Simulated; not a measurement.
The numbers below are computed, except where a source is named.
Spin polarisation of the 5f6 shell in Am3+. Start: [Rn] 5f(up 3, down 3); electrons of 5f are moved from spin down to spin up, other shells keep equal spins. Level of theory: non-relativistic Kohn-Sham, PBE, spin-polarised, spherical densities, point nucleus (a radial shooting solver on a logarithmic mesh with Libxc functionals).

| moment (Bohr magnetons) | E - E(0) (eV) | e(5f up) (eV) | e(5f down) (eV) | 6p down minus up (eV) | 6s down minus up (eV) |
|---|---|---|---|---|---|
| 0 | 0.000 | -36.341 | -36.341 | 0.000 | 0.000 |
| 1 | -0.157 | -36.646 | -36.017 | 0.332 | 0.417 |
| 2 | -0.629 | -36.931 | -35.673 | 0.664 | 0.834 |
| 3 | -1.415 | -37.197 | -35.308 | 0.998 | 1.254 |
| 4 | -2.518 | -37.443 | -34.921 | 1.334 | 1.676 |
| 5 | -3.938 | -37.671 | -34.512 | 1.673 | 2.103 |
| 6 | -5.678 | -37.879 | -34.079 | 2.015 | 2.534 |

At moment 6 the spin-polarisation energy is -5.678 eV and the 5f exchange splitting 3.800 eV, that is 0.633 eV per Bohr magneton; E = -I m^2/4 would give I = 0.631 eV.

Run times: 7 timed runs behind this took 0.34 to 0.36 s of wall time each (median 0.35 s), on one thread (processor not recorded).
